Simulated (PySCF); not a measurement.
1-chloroethenyl(methyl)silane (C3H7ClSi), SMILES ClC(=C)[SiH2]C. Heavy atoms are numbered as in [CH2:1]=[C:2]([Cl:3])[SiH2:4][CH3:5]. Hydrogens are named by the atom that carries them.

Geometry optimised at B3LYP-D3(BJ)/def2-SVP. One conformer was computed; it need not be the lowest.

Level of theory: PySCF with ωB97X/def2-TZVP.

ESP charges are fitted to the potential on shells at 1.4 to 2.0 van der Waals radii. Atomic charges (e), one atom of each kind:

| atom | meta-Löwdin | IAO | Löwdin | ESP fit |
|---|---|---|---|---|
| C1 (CH2) | (withheld) | -0.29 | -0.22 | -0.38 |
| C2 | -0.20 | -0.27 | -0.55 | -0.09 |
| Cl3 | (withheld) | -0.07 | 0.34 | -0.09 |
| Si4 (SiH2) | (withheld) | 0.84 | 0.29 | 0.55 |
| C5 (CH3) | -0.59 | -0.72 | -0.46 | -0.64 |
| H on C1 | 0.13 | 0.16 | 0.13 | 0.18 |
| H on Si4 | -0.11 | -0.14 | -0.03 | -0.12 |
| H on C5 | (withheld) | 0.16 | 0.13 | 0.18 |

### Question
Fill in the missing entries. (Estimate from the structure and the level; the computed values follow.)

### Answer

- C1 (CH2), meta-Löwdin: -0.24
- Cl3, meta-Löwdin: -0.09
- Si4 (SiH2), meta-Löwdin: 0.68
- H on C5, meta-Löwdin: 0.13

Computed Mayer and Wiberg (Löwdin basis) orders of the bonds:
```json
[
 {"bond": "C1–C2", "Mayer": "1.85", "Wiberg": "2.18"},
 {"bond": "C2–Cl3", "Mayer": "1.04", "Wiberg": "1.59"},
 {"bond": "C2–Si4", "Mayer": "0.90", "Wiberg": "1.06"},
 {"bond": "Si4–C5", "Mayer": "0.98", "Wiberg": "1.23"}
]
```
